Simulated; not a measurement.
A set of 12 reactions (ligand exchange), with CCSD(T)/CBS values in kJ/mol:

```csv
reaction,ΔE
`BN1[SiH2]C1F` + `C=CS` → `BSC=C` + `FC1N[SiH2]1`,23.3
`[F][Al]([F])[S][AlH2]` + `O[SiH](O)[SiH3]` → `O[SiH]([SiH3])[O][AlH2]` + `[F][Al]([F])[SH]`,-14.2
`C[SiH](N)NC#N` + HBr → `C[SiH](N)Br` + `N#CN`,-35.4
`[SiH3]N[CH2][GeH3]` + `O=CO` → `O=C[O][GeH3]` + `CN[SiH3]`,-53.8
`BB[SiH](O)C=N` + HBr → `BBBr` + `N=C[SiH2]O`,-91.7
`[OH][Ge]([GeH3])([GeH3])[GeH3]` + H₂S → `[SH][GeH3]` + `[OH][GeH]([GeH3])[GeH3]`,-1.0
`CC(=S)[SiH](F)Cl` + `N=C=O` → `O=C=N[SiH](F)Cl` + `CC=S`,-97.3
`OBSCO` + `OCO` → `OBOCO` + `OCS`,-42.9
`[CH3][AlH][CH]=N` + `C[SeH]` → `[CH3][AlH][Se]C` + `C=N`,-134.3
`BNCC=C` + `[CH3][AlH][OH]` → `B[O][AlH][CH3]` + `C=CCN`,22.0
`N[CH](F)[AlH][OH]` + `BO` → `B[O][AlH][OH]` + `NCF`,-170.7
`F[SiH2][SnH3]` + `FCS` → `FC[S][SnH3]` + `F[SiH3]`,-43.6
```

Calculated with an electronic-structure code (gas phase, PBE0-D4/def2-TZVP geometries, no zero-point term in ΔE). CCSD(T)/CBS is the MP2 limit (def2-TZVPP, def2-QZVPP) plus CCSD(T) − MP2 in def2-TZVPP, frozen cores. This one scheme is used for every species. Functionals use def2-TZVPP. B3LYP here is the variant with VWN-RPA as its local correlation; programs differ in this. def2 core potentials past Kr. For Br, Ge, Se, Sn outer-core shells are correlated without core-valence functions, which leaves a few kJ/mol of doubt a bond. Scalar relativity is left out up to krypton. Each species was taken in one conformer, which may not be the lowest. Close contacts that the SMILES don't draw, and that count in the energies: Al···F 1.99 Å in `[F][Al]([F])[S][AlH2]`.

Task: Give the mean, mean absolute and largest difference (level minus CCSD(T)/CBS, kJ/mol) for: r2SCAN-D4, PBE0-D4, B3LYP-D4, ωB97M-V, PBE, PBE0, B3LYP, HF/def2-TZVPP, MP2/def2-TZVPP, SCS-MP2/def2-TZVPP, CCSD/def2-TZVPP, MP2/def2-QZVPP, SCS-MP2/def2-QZVPP, MP2/CBS(def2). (An estimate is asked.)

Result: The calculation gave: 
| level | mean | mean absolute | largest |
| --- | --- | --- | --- |
| r2SCAN-D4 | 1.5 | 3.6 | 12.0 |
| PBE0-D4 | 4.0 | 5.6 | 12.7 |
| B3LYP-D4 | 0.5 | 3.8 | -13.0 |
| ωB97M-V | 1.1 | 2.9 | 5.6 |
| PBE | 6.2 | 8.9 | 17.3 |
| PBE0 | 2.6 | 5.4 | 12.2 |
| B3LYP | -1.8 | 5.9 | -13.4 |
| HF/def2-TZVPP | -14.2 | 16.7 | -31.4 |
| MP2/def2-TZVPP | -1.8 | 2.8 | -8.3 |
| SCS-MP2/def2-TZVPP | -3.7 | 5.2 | -8.8 |
| CCSD/def2-TZVPP | -1.6 | 4.3 | -8.6 |
| MP2/def2-QZVPP | -2.1 | 2.8 | -8.7 |
| SCS-MP2/def2-QZVPP | -4.0 | 4.8 | -9.0 |
| MP2/CBS(def2) | -1.9 | 3.3 | -9.2 |

The largest T1 diagnostic in the set is 0.018, for `N=C=O` (customary mark 0.02).

CCSD(T)/CBS is a level of theory with its own doubt, and the functionals carry their triple-zeta basis error, so these figures describe this set and don't rank the functionals.

Wall-clock times of runs on species here (2 to 15 atoms): PBE0-D4/def2-TZVPP single point (47 runs), 0.25 to 28 s each on 2 to 4 threads, plus one NVIDIA H100 GPU for one of the runs; B97M-V/def2-TZVPP single point (39 runs), 0.55 to 31 s each on 2 to 4 threads, plus one NVIDIA H100 GPU for one of the runs; PBE0-D4/def2-TZVP relaxation (47 runs), 0.6 s to 4.2 min each on 2 to 4 threads, plus one NVIDIA H100 GPU for 4 of the runs; PBE0-D4/def2-TZVP vibrational analysis (38 runs), 2.9 s to 8 min each on 2 to 4 threads, plus one NVIDIA H100 GPU for 2 of the runs. They ran on various AMD EPYC, Arm Neoverse and Intel Xeon processors (where recorded). Some hosts and some GPUs were shared, and the program was a development build.
